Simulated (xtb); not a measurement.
xtb input:

```bash
xtb mol.xyz --gfn 2 --ohess tight --chrg 0 --uhf 2
```
mol.xyz:
```
3

Ba    -0.01576392     0.01447617    -0.02803148
Cl     1.87684982     0.50084377    -1.75485611
Cl    -1.88307797    -0.46812304     1.74933702
```

Task: What final total energy does it print?

Result: -9.58520 Eh (GFN2-xTB). This is the triplet set by `--uhf 2`, an excited state: the ground state of BaCl2 is a closed-shell singlet. The optimised structure stays essentially linear and has one small imaginary frequency (about 14i cm⁻¹), so it is not a confirmed minimum.
